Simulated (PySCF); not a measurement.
## SMILES [O+]#[C-]->[Ag][OH], CHAgO₂: shieldings with and without spin–orbit coupling

Geometry:
```tsv
atom	x (Å)	y (Å)	z (Å)
Ag1	-0.043	0.108	-0.169
C2	-0.041	0.216	1.791
O3	-0.028	0.251	2.920
O4	-0.073	0.072	-2.123
H5	0.260	-0.758	-2.480
```

Level of theory for the GIAO shieldings: PBE/pcJ-1 (dyall-v2z on Ag), no solvent, Gaussian nuclear model, PBE0-D3(BJ)/def2-SVP geometry (PySCF 2.14.0).

Isotropic shieldings, non-relativistic:
```
atoms  σ (ppm)
  Ag1     2868
   O3    -50.2
   O4    256.5
   C2     11.0
   H5    28.39
```

Question: How do these values change with scalar relativity and with spin–orbit coupling?

Answer: 
```tsv
atoms	place against the nearest atom past Zn	scalar change	spin change	σ, full (ppm)
Ag1	itself	-38	+729	3560
O3	2 bonds away	+9.6	+2.0	-38.5
O4	bonded	-2.7	+1.8	255.6
C2	bonded	+1.7	-3.3	9.3
H5	2 bonds away	-0.02	+0.09	28.46
```

Scalar change: spin-free X2C less non-relativistic. Spin change: spin–orbit X2C less spin-free X2C; at a heavy nucleus it also holds the spin-dependent field terms, which shield all compounds of the element alike (a few ppm at F already). Among H and C the largest spin change is at C2 (bonded): deshielded by 3.3 ppm, so its chemical shift rises against a spin-free estimate.

Question: How much does spin–orbit coupling lower the total energy, and what happens to the HOMO–LUMO gap?

Answer: With screened-nuclear spin–orbit coupling the energy falls by 15.1 eV, nearly all of it in the cores of the heavy atoms; the gap goes from 2.55 to 2.54 eV.

Timing: 3 timed runs behind this (PBE/pcJ-1 Ag:dyall-v2z NMR shielding; inputs of 5 atoms) needed 18 to 75 s of wall time each, on one thread of Arm Neoverse N1. The hosts were shared, so the times are rough.
